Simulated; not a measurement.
## Molecular dynamics of H3C2N3

input.yaml

```yaml
accuracy: low
crystal:
  lattice:
    - [8.269467, 0.0, 0.0]
    - [0.0, 8.269467, 0.0]
    - [0.0, 0.0, 8.269467]
  atoms:
    - { symbol: C, position: [0.20571886, 0.09525355, 0.25321565] }
    - { symbol: C, position: [0.23394004, 0.18197147, 0.40437227] }
    - { symbol: "N", position: [0.25766381, 0.25024655, 0.52552897] }
    - { symbol: H, position: [0.08753582, 0.03400273, 0.25623797] }
    - { symbol: H, position: [0.20649763, 0.17997079, 0.15025944] }
    - { symbol: H, position: [0.30083789, 0.00364487, 0.2333515] }
    - { symbol: C, position: [0.76163887, 0.38939273, 0.09937809] }
    - { symbol: C, position: [0.76580785, 0.40672928, 0.27434419] }
    - { symbol: "N", position: [0.76948558, 0.42028038, 0.41414131] }
    - { symbol: H, position: [0.76809235, 0.50878898, 0.04166924] }
    - { symbol: H, position: [0.86413339, 0.31629588, 0.05721404] }
    - { symbol: H, position: [0.64935127, 0.32949268, 0.06142928] }
    - { symbol: C, position: [0.44941279, 0.67825598, -0.18859184] }
    - { symbol: C, position: [0.46849644, 0.75038078, -0.02902839] }
    - { symbol: "N", position: [0.48319022, 0.80959274, 0.09811238] }
    - { symbol: H, position: [0.39616186, 0.76711609, -0.27214875] }
    - { symbol: H, position: [0.56725372, 0.64054862, -0.2370958] }
    - { symbol: H, position: [0.36983935, 0.57188864, -0.18342793] }
    - { symbol: "N", position: [0.7163139, 0.99953678, 0.45384003] }
    - { symbol: "N", position: [0.62411159, 0.97373529, 0.54769627] }
    - { symbol: "N", position: [0.16353159, 0.68598479, 0.47801341] }
    - { symbol: "N", position: [0.10763924, 0.6461306, 0.36203784] }
    - { symbol: "N", position: [0.89962615, 0.80849392, 0.8578859] }
    - { symbol: "N", position: [1.01163649, 0.87759829, 0.87851156] }
basis:
  ecutwfc: 420.0
kpoints:
  mp_grid: { grid: [1, 1, 1] }
hamiltonian:
  xc: pbe
scf:
  occupations: { method: fermi_dirac, width: 0.05 }
  lower_state_search: "off"
md:
  timestep: 0.5
  n_steps: 300
  ensemble: nvt_langevin
  temperature: 1500.0
  initial_velocities: maxwell_boltzmann
  seed: 145578
  friction: 0.02
  masses: [{ species: H, mass: 2.014 }]
```

Launched with:

```bash
$ dft run input.yaml --threads 1 --pin off --max-ram 3072MiB --backend cpu --events-out ev --progress --plain --runs-dir out
```

It starts from a partly relaxed structure (largest force component 1.49 eV/Å).

Output, in part (step lines):

```
md step     0: t =     0.00 fs  T =  1437.5 K  F+E_penalty+E_count = -5104.30905779 eV  E_kin = 4.459470 eV  (10 SCF iters)
md step     1: t =     0.50 fs  T =  1404.5 K  F+E_penalty+E_count = -5104.26130158 eV  E_kin = 4.357204 eV  (10 SCF iters)
md step     2: t =     1.00 fs  T =  1312.1 K  F+E_penalty+E_count = -5104.12647046 eV  E_kin = 4.070471 eV  (10 SCF iters)
md step     3: t =     1.50 fs  T =  1295.1 K  F+E_penalty+E_count = -5103.93079094 eV  E_kin = 4.017784 eV  (9 SCF iters)
md step     4: t =     2.00 fs  T =  1253.8 K  F+E_penalty+E_count = -5103.70662561 eV  E_kin = 3.889707 eV  (9 SCF iters)
md step     5: t =     2.50 fs  T =  1121.0 K  F+E_penalty+E_count = -5103.47458140 eV  E_kin = 3.477661 eV  (7 SCF iters)
md step     6: t =     3.00 fs  T =  1053.9 K  F+E_penalty+E_count = -5103.24285762 eV  E_kin = 3.269393 eV  (7 SCF iters)
md step     7: t =     3.50 fs  T =   971.2 K  F+E_penalty+E_count = -5103.03840932 eV  E_kin = 3.012949 eV  (7 SCF iters)
[... lines left out ...]
md step   300: t =   150.00 fs  T =  1720.8 K  F+E_penalty+E_count = -5100.84808560 eV  E_kin = 5.338464 eV  (10 SCF iters)
```

The steps, from the saved trajectory:

```tsv
time (fs)	T (K)	potential energy less start (eV)
0.0	1438	0.000
5.0	879	1.532
10.0	848	2.033
15.0	1242	1.552
20.0	1584	1.554
25.0	1504	2.427
30.0	1208	2.649
35.0	1229	2.714
40.0	1272	2.408
45.0	1611	1.903
50.0	1211	3.364
55.0	1178	3.275
60.0	1914	2.187
65.0	1441	3.576
70.0	1603	3.495
75.0	1547	3.579
80.0	1440	3.149
85.0	1921	2.825
90.0	1919	3.561
95.0	1858	3.811
100.0	1873	3.405
105.0	1711	3.532
110.0	1948	3.158
115.0	1758	3.410
120.0	1443	4.178
125.0	1935	2.688
130.0	1906	2.468
135.0	1488	4.176
140.0	1868	3.149
145.0	2246	2.265
150.0	1721	3.461
```

All steps were run. The mean temperature of the second half is 20 % above the set value. A run of 0.15 ps of so small a system gives no equilibrium averages. Limits of this set-up: coarse k mesh, low accuracy level.

Mean squared displacements from the first frame to the last, about the centre of mass: C 0.95 Å², N 1.45 Å², H 3.66 Å².

Last frame:

```xyz
24
Lattice="8.2695 0.0000 0.0000 0.0000 8.2695 0.0000 0.0000 0.0000 8.2695" Properties=species:S:1:pos:R:3
C 0.727 0.490 3.029
C 2.185 1.175 3.149
N 2.974 1.971 3.533
H 0.502 0.326 4.017
H 0.014 1.179 2.487
H 0.872 -0.484 2.591
C 5.778 3.091 -0.288
C 6.266 2.973 1.147
N 7.055 3.110 2.120
H 4.822 2.566 -0.326
H 5.609 4.207 -0.396
H 6.428 2.757 -1.039
C 3.879 5.434 -1.633
C 4.030 6.318 -0.550
N 3.991 7.094 0.346
H 2.795 5.415 -2.185
H 4.470 5.779 -2.504
H 3.820 4.295 -1.677
N 5.294 8.646 3.447
N 6.115 8.351 4.156
N 3.190 6.655 3.623
N 2.595 5.791 3.877
N 8.473 6.456 7.602
N 7.667 7.068 6.939
```

Time of the run: 12 min on 1 thread of Arm Neoverse V2, on a shared host, peak memory 0.49 GiB.
